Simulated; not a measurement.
Reactions of C$_{3}$H$_{9}$BO (`BOC(C)C`).

Calculated with an electronic-structure code (gas phase, PBE0-D4/def2-TZVP geometries, no zero-point term in ΔE). CBS: MP2 limit from def2 TZ/QZ plus the TZ coupled-cluster correction, frozen cores. This one scheme is used for every species. Functionals use def2-TZVPP. Elements past krypton have def2 core potentials. For Ge, Mg, Te outer-core shells are correlated without core-valence functions, which leaves a few kJ/mol of doubt a bond. Scalar relativity is left out up to krypton. Each species was taken in one conformer, which may not be the lowest.

```tsv
reaction	CCSD(T)/CBS(def2) (kJ/mol)
`BOC(C)C` + `[OH][MgH]` → `CC(C)[O][MgH]` + `BO`	8
`BOC(C)C` + `CCN` → ethylmethylamine + `BOCC`	43
`BOC(C)C` + `OB(O)[TeH]` → `CC(C)[Te]B(O)O` + `BO`	?
`BOC(C)C` + `[OH][GeH]` → `C[O][GeH]` + `BOCC`	68
```

Q: Fill in the missing values. (An estimate is asked.)

A: the program gave: `BOC(C)C` + `OB(O)[TeH]` → `CC(C)[Te]B(O)O` + `BO`: -43.3 kJ/mol.

Largest T1 diagnostic: 0.016, for `C[O][GeH]`.

Wall-clock times of runs on species here: PBE0-D4/def2-TZVP vibrational analysis (11 runs), 4.2 s to 2.9 min each. They ran on 2 to 4 threads of various AMD EPYC and Arm Neoverse processors (where recorded), plus one NVIDIA H100 GPU for one of the runs. Some shared hosts and GPUs; development build.
